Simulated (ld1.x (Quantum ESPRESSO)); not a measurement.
## Pseudopotential generation for polonium (Po): PAW, PBE, scalar-relativistic.

Input for ld1.x (Quantum ESPRESSO) 7.5:

```
&input
   title='Po', zed=84., rel=1, dft='PBE', iswitch=3,
   config='[Xe] 4f14 5d10 6s2 6p4',
   nld=2, rlderiv=2.50, eminld=-3.0, emaxld=5.0, deld=0.02
 /
 &inputp
   pseudotype=3, lpaw=.true., tm=.true., lloc=-1, rcloc=1.50,
   nlcc=.true., new_core_ps=.true., rcore=2.00,
   which_augfun='BESSEL', rmatch_augfun=1.50,
   file_pseudopw='Po.UPF', file_wfcaegen='ae.wfc', file_wfcncgen='nc.wfc', file_beta='beta', file_chi='chi', file_wfcusgen='us.wfc'
 /
4
6S  1  0   2.00   0.00  1.55  1.95  0.0
6S  1  0   0.00  -0.75  1.55  1.95  0.0
6P  2  1   4.00   0.00  1.70  2.30  0.0
6P  2  1   0.00  -0.10  1.70  2.30  0.0
 &test
   configts(1)='6s2 6p4'
 /
```

Command:

```bash
ld1.x < Po.in > Po.out
```

Output (shortened: banner, matrices, multipoles, cross overlaps and the repeated all-electron block are left out):

```
[... start of the log left out ...]
     s(5S/5S) =  1.000000  <r> =   0.8092  <r2> =    0.7329  r(max) =   0.7552
     s(5P/5P) =  1.000000  <r> =   0.9208  <r2> =    0.9546  r(max) =   0.8346
     s(4D/4D) =  1.000000  <r> =   0.4143  <r2> =    0.1979  r(max) =   0.3750
     s(4F/4F) =  1.000000  <r> =   0.4290  <r2> =    0.2190  r(max) =   0.3351
     s(5D/5D) =  1.000000  <r> =   1.1747  <r2> =    1.5909  r(max) =   0.9942
     s(6S/6S) =  1.000000  <r> =   2.0552  <r2> =    4.7726  r(max) =   1.7890
     s(6P/6P) =  1.000000  <r> =   2.8232  <r2> =    9.2081  r(max) =   2.2972

     ------------------------ End of All-electron run ------------------------

     --------------------- Generating PAW atomic setup --------------------

      Generating local potential from pseudized AE potential:
      Matching radius rcloc =   1.5000

      Local pseudo, rcloc= 1.483 Estimated cut-off energy=    11.47 Ry

      Computing core charge for nlcc:

       r > 2.00 : true rho core
      Core charge pseudized with two Bessel functions
      Integrated core pseudo-charge :  10.50
      Wfc-us  6S rcutus= 1.953  Estimated cut-off energy=    12.14 Ry
      Wfc-us  6S rcutus= 1.953  Estimated cut-off energy=    12.92 Ry
      Wfc-us  6P rcutus= 2.326  Estimated cut-off energy=    13.86 Ry
      Wfc-us  6P rcutus= 2.326  Estimated cut-off energy=    14.35 Ry

     Required augmentation: BESSEL   radius:    1.500000
     Suggested rho cutoff for augmentation:  24.16 Ry

 %%%%%%%%%%%%%%%%%%%%%%%%%%%%%%%%%%%%%%%%%%%%%%%%%%%%%%%%%%%%%%%%%%%%%%%%%%%%%%
     Error in routine new_paw_hamiltonian (1):
     negative rho
 %%%%%%%%%%%%%%%%%%%%%%%%%%%%%%%%%%%%%%%%%%%%%%%%%%%%%%%%%%%%%%%%%%%%%%%%%%%%%%

     stopping ...
```

The run stopped because the spherical valence density built from the smooth waves and the augmentation charge turned negative at some radius.

The run took about 0.18 s on one core of a shared server CPU.
